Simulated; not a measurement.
Species: C₄H₈O, SMILES `COC1CC1` (C–O–C–C torsion 83°) (charge 0, multiplicity 1).

**Question.** Give a relaxed geometry from B3LYP-D3(BJ)/def2-TZVP run with an electronic-structure code.

**Answer.** Several could match; the one computed here: the end point of this relaxation, one of several conformers (outside a Z-matrix the atoms follow the SMILES, hydrogens last).
Z-matrix (Å, degrees):
```
C
H 1 1.0883
O 1 1.3942 2 114.16
C 3 1.4155 1 112.72 2 63.75
H 4 1.0888 3 107.14 1 -179.86
H 4 1.0959 5 109.38 3 120.81
H 4 1.0970 5 109.05 6 118.63
C 1 1.4864 2 118.42 3 -143.02
H 8 1.0813 1 116.29 2 144.75
H 8 1.0814 9 115.05 1 144.94
C 1 1.5030 2 117.78 3 146.89
H 11 1.0817 1 116.76 2 -144.52
H 11 1.0818 12 115.04 1 -146.44
```
